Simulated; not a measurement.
Reaction (redistribution): `N[BH][SnH]([F])[Cl]` + `C=C([SiH3])CC` → `C[CH2][SnH]([F])[Cl]` + `C=C([SiH3])BN`

Gas-phase electronic energies from the program, PBE0-D4/def2-TZVP geometries. CCSD(T)/CBS adds triple-zeta CCSD(T) − MP2 to the extrapolated MP2 energy (def2 sets, frozen cores). Functionals use def2-TZVPP. def2 core potentials past Kr. For Sn outer-core shells are correlated without core-valence functions, which leaves a few kJ/mol of doubt a bond. Each species was taken in one conformer, which may not be the lowest.

`N[BH][SnH]([F])[Cl]`:

Cartesian coordinates in Å:
```
N 1.238 1.095 -0.089
B 0.054 0.918 0.586
Sn -0.871 -1.075 0.126
F 0.524 -1.734 -1.059
Cl -2.732 -0.877 -1.267
H 1.788 1.938 -0.027
H 1.625 0.393 -0.705
H -0.405 1.748 1.306
H -1.220 -2.406 1.128
```

`C=C([SiH3])CC`:

```xyz
15

C     0.927    1.667    0.447
C     0.125    0.611    0.310
Si   -1.637    0.886   -0.255
C     0.602   -0.783    0.612
C     0.562   -1.710   -0.597
H     1.958    1.556    0.781
H     0.595    2.678    0.237
H    -2.587    0.235    0.690
H    -1.911    2.346   -0.308
H    -1.889    0.304   -1.602
H     1.622   -0.735    1.009
H    -0.023   -1.210    1.407
H     1.182   -1.319   -1.408
H     0.928   -2.704   -0.336
H    -0.454   -1.823   -0.985
```

`C[CH2][SnH]([F])[Cl]`:

Z-matrix (Å, degrees):
```
C
C 1 1.521
H 1 1.092 2 111.5
H 1 1.092 2 111.6 3 120.5
H 1 1.093 2 110.4 3 -119.8
Sn 2 2.129 1 111.7 3 -60.4
H 2 1.093 1 111.9 3 179.6
H 2 1.093 1 111.9 3 58.9
Cl 6 2.325 2 108.2 1 -53.6
F 6 1.922 2 105.3 1 57.1
H 6 1.700 2 124.4 1 178.2
```

`C=C([SiH3])BN`:

```xyz
13

C    -0.987   -1.194    1.134
C    -0.306   -0.372    0.324
Si   -0.024   -0.884   -1.446
B     0.216    0.976    0.911
N     0.965    1.876    0.159
H    -1.383   -2.155    0.811
H    -1.177   -0.929    2.173
H    -0.647    0.089   -2.388
H    -0.597   -2.233   -1.698
H     1.432   -0.910   -1.767
H    -0.025    1.262    2.053
H     1.228    1.730   -0.802
H     1.305    2.744    0.535
```

```csv
level,ΔE (kJ/mol)
ωB97X-V,-19.3
MP2/def2-TZVPP,-25.3
CCSD/def2-TZVPP,-22.7
HF/def2-QZVPP,-28.3
```

(1) What does CCSD(T)/CBS give? (Best estimate.)

Largest T1 diagnostic among the species: 0.014.

Answers

(1) The calculation gave: -23.7 kJ/mol. The listed levels differ from it by 4.4, -1.6, 1.0, -4.6 kJ/mol.

CCSD(T)/CBS has its own doubt, a few kJ/mol and more with outer-core shells, so smaller differences from it don't rank the levels.

Wall times of runs on species here (9 to 15 atoms): PBE0-D4/def2-TZVPP single point (4 runs), 2.6 to 5.5 s each on 2 to 4 threads; MP2/def2-QZVPP single point (4 runs), 3.7 to 30 s each on 2 to 4 threads, plus one NVIDIA H100 GPU for one of the runs; PBE0-D4/def2-TZVP relaxation (4 runs), 11 to 39 s each on 2 to 4 threads, plus one NVIDIA H100 GPU for one of the runs; CCSD(T)/def2-TZVPP single point (4 runs), 4.9 s to 6 min each on 2 to 4 threads, plus one NVIDIA H100 GPU for one of the runs. They ran on various AMD EPYC, Arm Neoverse and Intel Xeon processors (where recorded). Some hosts and some GPUs were shared, and the program was a development build.
